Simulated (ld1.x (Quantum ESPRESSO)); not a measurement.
PBE RRKJ dataset for cerium, scalar-relativistic all-electron reference.

```
Element                 : cerium (Ce)
Generator               : ld1.x (Quantum ESPRESSO) 7.5
Type                    : norm-conserving RRKJ (Kleinman–Bylander form)
Functional              : PBE
Relativity              : scalar-relativistic
Frozen core             : [Kr] 4d10
Valence charge          : 12
Reference configuration : 4f0.5 5s2 5p6 5d1.5 6s2 6p0
Partial waves           : 5s (bound): rc 2.15 bohr; 5d (bound): rc 2.05 bohr; 4f (bound): rc 0.85 bohr; 5p (bound): rc 2.15 bohr
Local potential         : the p channel
Core correction         : a·sin(br)/r model core inside 0.55 bohr
```

Occupied shells without a wave of their own: 6s. They enter only through the test configuration that unscreens the potential, and ld1.x also counts them in the model core charge.

Is a potential produced?

No. ld1.x (Quantum ESPRESSO) 7.5 stopped with "run_pseudo: Errors in PS-KS equation": the pseudo-atom solver did not find the valence states with the expected number of nodes, which is the usual sign of a ghost state. Before that it printed "Warning: n=2, l=0 expected 1 nodes, found 2".

The run behind this lasted 0.64 s of wall time on one thread (processor not recorded).
